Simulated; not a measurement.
Reactions of AlBr₂HO (`[OH][Al]([Br])[Br]`).

Computed with an electronic-structure code on PBE0-D4/def2-TZVP structures; ΔE is electronic, products minus reactants. CCSD(T)/CBS is the MP2 limit (def2-TZVPP, def2-QZVPP) plus CCSD(T) − MP2 in def2-TZVPP, frozen cores. This one scheme is used for every species, atoms too. Functionals use def2-TZVPP. Open shells (•) are unrestricted, without spin–orbit coupling. Spin–orbit coupling would lower the free atoms: a little for Al, O; clearly for Br. Bonds to Br are less sure, by a few kJ/mol each and by 10 to 20 or more in all where they break to atoms, as the def2 sets lack core-valence functions. Scalar relativity is left out up to krypton. One conformer a species, not always the lowest.

```tsv
reaction	CCSD(T)/CBS(def2) (kJ/mol)
`[OH][Al]([Br])[Br]` → `[OH][Al][Br]`• + Br•	451
`[OH][Al]([Br])[Br]` → Al• + 2 Br• + H• + O•	1711
`[OH][Al]([Br])[Br]` → `[Br][Al][Br]`• + `[OH]`•	?
`[OH][Al]([Br])[Br]` + HBr → `[Br][Al]([Br])[Br]` + H₂O	?
`[OH][Al]([Br])[Br]` + H₂ → `[Br][AlH][Br]` + H₂O	?
`[OH][Al]([Br])[Br]` + H–F → `[OH][Al]([F])[Br]` + HBr	-18
`[OH][Al]([Br])[Br]` + NH₃ → `[NH2][Al]([Br])[Br]` + H₂O	37
`[OH][Al]([Br])[Br]` + HCl → `[Cl][Al]([Br])[Br]` + H₂O	-24
`[OH][Al]([Br])[Br]` + H–F → `[F][Al]([Br])[Br]` + H₂O	-42
`[OH][Al]([Br])[Br]` + CH₃OH → `C[O][Al]([OH])[Br]` + HBr	27
```

Problem. Fill in the missing values. (An estimate is asked.)

Solution. Computed: `[OH][Al]([Br])[Br]` → `[Br][Al][Br]`• + `[OH]`•: +546.2 kJ/mol; `[OH][Al]([Br])[Br]` + HBr → `[Br][Al]([Br])[Br]` + H₂O: -25.2 kJ/mol; `[OH][Al]([Br])[Br]` + H₂ → `[Br][AlH][Br]` + H₂O: +112.4 kJ/mol.

Largest T1 diagnostic: 0.018, for Al•.

Wall times of runs on species here (2 to 9 atoms): PBE0-D4/def2-TZVPP single point (18 runs), 0.05 to 13 s each; PBE0-D4/def2-TZVP vibrational analysis (18 runs), 0.15 s to 5 min each. They ran on 2 to 4 threads of various AMD EPYC, Arm Neoverse and Intel Xeon processors (where recorded). Some hosts were shared, so the times are rough. The program was a development build.
